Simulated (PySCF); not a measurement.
```xyz
17

C     -2.3676     0.9986    -0.1768
C     -1.1479     1.5685    -0.2300
C      0.0426     0.7087    -0.0936
C      1.3576     1.1778    -0.1321
C      2.4180     0.2813     0.0071
C      2.1720    -1.0790     0.1841
C      0.8567    -1.5557     0.2235
C     -0.2069    -0.6717     0.0860
Ge    -2.1415    -0.9140     0.0823
H     -3.2883     1.5776    -0.2713
H     -1.0013     2.6458    -0.3721
H      1.5529     2.2448    -0.2707
H      3.4466     0.6488    -0.0229
H      3.0074    -1.7751     0.2923
H      0.6770    -2.6253     0.3628
H     -2.7118    -1.4499     1.4080
H     -2.6656    -1.7812    -1.0767
```

Charge 0, multiplicity 1.

**Question.** Give the Mulliken and meta-Löwdin atomic charges from PySCF with ωB97X-D3(BJ)/def2-TZVP // PBE0-D3(BJ)/def2-SVP.

**Answer.** 
```csv
atom,Mulliken (e),meta-Löwdin (e)
C1,-0.28,-0.33
C2,-0.17,-0.09
C3,0.21,0.01
C4,-0.26,-0.12
C5,-0.07,-0.11
C6,-0.14,-0.12
C7,-0.14,-0.10
C8,-0.15,-0.20
Ge9,0.30,0.53
H10,0.13,0.12
H11,0.12,0.11
H12,0.12,0.11
H13,0.12,0.12
H14,0.12,0.11
H15,0.12,0.11
H16,-0.01,-0.07
H17,-0.01,-0.07
```
